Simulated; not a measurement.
Reactions of CH6BFGe (`B[CH2][GeH2][F]`).

Calculated with an electronic-structure code (gas phase, PBE0-D4/def2-TZVP geometries, no zero-point term in ΔE). CBS: MP2 limit from def2 TZ/QZ plus the TZ coupled-cluster correction, frozen cores. This one scheme is used for every species. DFT in def2-TZVPP. def2 core potentials past Kr. For Br, Ge, Sn, Te outer-core shells are correlated without core-valence functions, which leaves a few kJ/mol of doubt a bond. Scalar relativity is left out up to krypton. Each species was taken in one conformer, which may not be the lowest.

| reaction | CCSD(T)/CBS(def2) (kcal/mol) |
| --- | --- |
| `B[CH2][GeH2][F]` + NH₃ → `B[CH2][GeH2][NH2]` + H–F | 13.0 |
| `B[CH2][GeH2][F]` + `[CH3][SnH2][Cl]` → `B[CH2][GeH2][Cl]` + `[CH3][SnH2][F]` | 5.0 |
| `B[CH2][GeH2][F]` → `FB[CH2][GeH3]` | -20.9 |
| `B[CH2][GeH2][F]` + `OC(F)Cl` → `BOC(F)Cl` + `[CH3][GeH2][F]` | -25.7 |
| `B[CH2][GeH2][F]` + `BrC1CO1` → `[F][GeH2][Br]` + `BCC1CO1` | ? |
| `B[CH2][GeH2][F]` → `B[CH](F)[GeH3]` | 41.6 |
| `B[CH2][GeH2][F]` + `[CH3][Zn][TeH]` → `[CH3][Zn][Te][GeH2][F]` + `BC` | ? |
| `B[CH2][GeH2][F]` + `CBSCF` → `BSBC` + `FC[CH2][GeH2][F]` | -15.3 |
| `B[CH2][GeH2][F]` + HCl → `[F][GeH2][CH2]Cl` + BH₃ | ? |
| `B[CH2][GeH2][F]` + `[SiH3][O][GeH3]` → `[F][GeH2][O][GeH3]` + `BC[SiH3]` | 10.5 |

(1) Fill in the missing values. (An estimate is asked.)

Largest T1 diagnostic: 0.013, for `BSBC`.

Results:

(1) The calculation gave: `B[CH2][GeH2][F]` + `BrC1CO1` → `[F][GeH2][Br]` + `BCC1CO1`: -21.5 kcal/mol; `B[CH2][GeH2][F]` + `[CH3][Zn][TeH]` → `[CH3][Zn][Te][GeH2][F]` + `BC`: -18.4 kcal/mol; `B[CH2][GeH2][F]` + HCl → `[F][GeH2][CH2]Cl` + BH₃: +25.8 kcal/mol.

Wall times of runs on species here (2 to 12 atoms): PBE0-D4/def2-TZVPP single point (27 runs), 0.15 to 4 s each on 2 to 4 threads, plus one NVIDIA H100 GPU for one of the runs; PBE0-D4/def2-TZVP vibrational analysis (19 runs), 1.2 s to 11 min each on 2 to 4 threads, plus one NVIDIA H100 GPU for one of the runs. They ran on various AMD EPYC, Arm Neoverse and Intel Xeon processors (where recorded). Some hosts and some GPUs were shared, so the times are rough. The program was a development build.
